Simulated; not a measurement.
Reactions of C$_{2}$H$_{6}$BClOSi (`C=C(O)B([SiH3])Cl`).

Program: an electronic-structure code. Geometries: PBE0-D4/def2-TZVP. ΔE: electronic, gas phase. CBS: MP2 limit from def2 TZ/QZ plus the TZ coupled-cluster correction, frozen cores. This one scheme is used for every species. For Ga outer-core shells are correlated without core-valence functions, which leaves a few kJ/mol of doubt a bond. Scalar relativity is left out up to krypton. Each species was taken in one conformer, which may not be the lowest.

Task: Order these by ΔE at CCSD(T)/CBS, lowest first. (Best estimate.)
A. `C=C(O)B([SiH3])Cl` + H₂O → `C=C(O)O` + `[SiH3]BCl`
B. `C=C(O)B([SiH3])Cl` + `CBC` → `CB(C)[SiH3]` + `C=C(O)BCl`
C. `C=C(O)B([SiH3])Cl` + `COC(F)F` → `COB([SiH3])Cl` + `C=C(O)C(F)F`
D. `C=C(O)B([SiH3])Cl` + `CCl` → `[SiH3]BCl` + `C=C(O)CCl`
E. `C=C(O)B([SiH3])Cl` + `[NH2][GaH2]` → `C=C(O)BCl` + `[NH2][GaH][SiH3]`

Result: C (-119.3 kJ/mol), E (-41.0 kJ/mol), B (-0.3 kJ/mol), D (+48.5 kJ/mol), A (+71.6 kJ/mol).

Largest T1 diagnostic: 0.015, for `[NH2][GaH][SiH3]`.

Wall-clock times of runs on species here: PBE0-D4/def2-TZVP vibrational analysis (11 runs), 0.8 s to 2.6 min each. They ran on 2 to 4 threads of various AMD EPYC, Arm Neoverse and Intel Xeon processors (where recorded), plus one NVIDIA H100 GPU for one of the runs. Some shared hosts and GPUs; development build.
